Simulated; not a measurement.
The francium ion Fr2.75+, configuration [Xe] 4f14 5d10 6p6 6s(up 0.25, down 0) (fractional occupations, a model configuration).

Calculated with a radial shooting solver on a logarithmic mesh with Libxc functionals: scalar-relativistic Kohn-Sham, PBE, spin-polarised, spherical densities, finite nucleus; Fermi nuclear charge, rms radius 5.6951 fm.

Energy parts (eV):
total: -659752.54
kinetic: 758891.78
electron-nucleus: -1654307.21
Hartree: 247277.05
exchange-correlation: -11614.16

Orbitals (lengths in bohr, moments of r in powers of bohr; r(max) is where P^2 peaks):
orbital,occ.,eigenvalue (eV),r(max),<r>,<r^2>
1s up,1,-101337.3,0.008955,0.01480,0.0003057
1s down,1,-101337.3,0.008955,0.01480,0.0003057
2s up,1,-18563.76,0.05254,0.06222,0.004600
2s down,1,-18563.76,0.05254,0.06222,0.004600
2p up,3,-15704.38,0.04426,0.05719,0.004005
2p down,3,-15704.37,0.04426,0.05719,0.004005
3s up,1,-4600.707,0.1483,0.1605,0.02949
3s down,1,-4600.699,0.1483,0.1605,0.02949
3p up,3,-3794.365,0.1497,0.1635,0.03102
3p down,3,-3794.357,0.1497,0.1635,0.03102
3d up,5,-3032.222,0.1221,0.1484,0.02575
3d down,5,-3032.214,0.1221,0.1484,0.02575
4s up,1,-1134.451,0.3317,0.3502,0.1384
4s down,1,-1134.438,0.3317,0.3502,0.1384
4p up,3,-870.3785,0.3519,0.3751,0.1597
4p down,3,-870.3642,0.3519,0.3751,0.1597
4d up,5,-583.6630,0.3561,0.3913,0.1764
4d down,5,-583.6467,0.3561,0.3913,0.1764
4f up,7,-272.4471,0.3142,0.3971,0.1862
4f down,7,-272.4298,0.3142,0.3970,0.1862
5s up,1,-249.5488,0.7040,0.7496,0.6281
5s down,1,-249.5182,0.7040,0.7496,0.6280
5p up,3,-171.4727,0.7823,0.8462,0.8040
5p down,3,-171.4337,0.7823,0.8460,0.8036
5d up,5,-85.1938,0.9053,1.026,1.200
5d down,5,-85.1118,0.9050,1.025,1.198
6s up,0.25,-53.6824,1.555,1.700,3.221
6s down,0,-53.4686,1.555,1.701,3.226
6p up,3,-35.6900,1.858,2.060,4.747
6p down,3,-35.5157,1.860,2.064,4.765

The highest occupied level is 6p down at -35.516 eV. The configuration is held as typed, so some empty levels lie below it. The spin density at the nucleus is 185.8 e/bohr^3 (1s 0.5, 2s 0.2, 3s 0.1, 4s 0.0, 5s 0.0, 6s 185.0). The electron density at the nucleus is 4.458e+06 e/bohr^3 (large components only).

The calculation behind this took 0.32 s of wall time on one thread (processor not recorded).
